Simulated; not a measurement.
System: C3H6O (charge 0, singlet). 
Coordinates optimised at B3LYP-D3(BJ)/def2-TZVP:
SMILES: CCC=O
```xyz
10

C     -1.5238     0.0613     0.0765
C     -0.3288    -0.3284    -0.7795
C      1.0078    -0.0772    -0.1359
O      1.1675     0.3908     0.9614
H     -1.5255    -0.4909     1.0163
H     -1.4953     1.1225     0.3239
H     -2.4572    -0.1461    -0.4476
H     -0.3236     0.2053    -1.7384
H     -0.3534    -1.3908    -1.0534
H      1.8839    -0.3607    -0.7585
```

Wanted: atomisation energy (electronic, to ground-state atoms), in kJ/mol. Correlated levels leave the core frozen unless marked. UHF or UKS for open shells. Spin-orbit coupling is left out. No relativistic terms. The coupled-cluster limit lacks core correlation, which all-electron functionals hold. Basis-set limits of correlation are two-point, X^-3; Hartree-Fock from the larger set. [CCSD(T)-MP2]/basis is that difference in the basis named.

| level | program | atomisation energy (kJ/mol) |
|---|---|---|
| HF/cc-pVQZ | unnamed code | 2994.0 |
| r2SCAN/def2-TZVPD | unnamed code | 4068.6 |
| r2SCAN-D4/def2-TZVPD | unnamed code + dftd4 | 4072.0 |
| PBE0/def2-SVP | unnamed code | 4115.7 |
| PBE0/def2-TZVP | unnamed code | 4072.3 |
| r2SCANh/def2-TZVPD | unnamed code | 4042.3 |
| r2SCAN0/def2-TZVPD | unnamed code | 4004.5 |

### Question
Predict the RI-MP2/CBS(aug-cc-pVTZ,aug-cc-pVQZ)+[CCSD(T)-MP2]/aug-cc-pVTZ result.

### Answer
4063.4 kJ/mol
